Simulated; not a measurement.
System: InHF₂, charge 0, singlet. InHF2 (SMILES [F][InH][F]).
B3LYP-D3(BJ)/def2-TZVP minimum from the program:
```
In
F 1 1.9484
F 1 1.9484 2 106.84
H 1 1.6859 2 126.58 3 -180.00
```
Charge 0, spin multiplicity 1.

Total energies in def2-SVP, 18 correlated electrons, 11 frozen orbitals. Radicals and triplets start from unrestricted determinants; spin-orbit coupling is neglected. Cores are frozen in correlated methods (noble-gas shells, and filled d and f shells in the p block). Past Kr the def2 sets carry scalar-relativistic core potentials. Spin-orbit terms, left out, reach several kcal/mol for Br and I, and more for heavier atoms.

```
method    program  energy (Eh)  minus CCSDT(Q) (mEh)
--------  -------  -----------  --------------------
HF        unnamed   -388.53887                455.98
MP2       unnamed   -388.97860                 16.25
CCSD      unnamed   -388.98649                  8.36
CCSD(T)   unnamed   -388.99309                  1.76
CCSDT(Q)  unnamed   -388.99485                  0.00
```

Rough core times of the program's runs on a shared machine: CCSD(T) under 20 s, CCSDT(Q) 80 s.
